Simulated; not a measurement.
`F[SiH2]N[SiH3]` + `C[SiH2]O` → `C[SiH2]O[SiH2]F` + `N[SiH3]`  (ligand exchange at the Si–N bond)

Program: an electronic-structure code. Geometries: PBE0-D4/def2-TZVP. ΔE: electronic, gas phase. CBS: MP2 limit from def2 TZ/QZ plus the TZ coupled-cluster correction, frozen cores. This one scheme is used for every species. DFT in def2-TZVPP. HSE06 is defined as in plane-wave codes. Each species was taken in one conformer, which may not be the lowest.

CCSD(T)/CBS gives -51.6 kJ/mol.

(1) Another level gave -54.1 kJ/mol. Which?
A. LDA (SPW92)/def2-TZVPP
B. B2PLYP/def2-TZVPP
C. HSE06-D4/def2-TZVPP
D. HF/def2-TZVPP

(2) What do rigid-rotor, harmonic-oscillator terms from PBE0-D4/def2-TZVP frequencies (298.15 K, 1 bar) make of the CCSD(T)/CBS value? (Best estimate.)

Largest T1 diagnostic among the species: 0.011.

## Answers

(1) B. B2PLYP -54.1, HSE06-D4 -48.3, LDA (SPW92) -43.5, HF/def2-TZVPP -64.9 kJ/mol.

(2) Computed: ΔZPE = +0.4 kJ/mol, ΔH = -50.2 kJ/mol, ΔS = 15 J/(mol·K), ΔG = -54.8 kJ/mol. Modes under 50 cm⁻¹ make the entropy rough.

From BLYP to BHLYP (50 % exact exchange), in def2-TZVPP and without D4, ΔE moves by −6.0 kJ/mol. In def2-TZVPP, CCSD(T) changes the Hartree–Fock value by +13.4 kJ/mol (the triples alone add +2.1 kJ/mol) and MP2 by +13.8 kJ/mol.

Wall-clock times of runs on species here (7 to 12 atoms): PBE0-D4/def2-TZVPP single point (4 runs), 0.6 to 6 s each on 2 to 4 threads; PBE0-D4/def2-TZVP vibrational analysis (4 runs), 15 s to 4.7 min each on 2 to 4 threads, plus one NVIDIA H100 GPU for one of the runs. They ran on various AMD EPYC and Arm Neoverse processors (where recorded). Some hosts and some GPUs were shared, and the program was a development build.
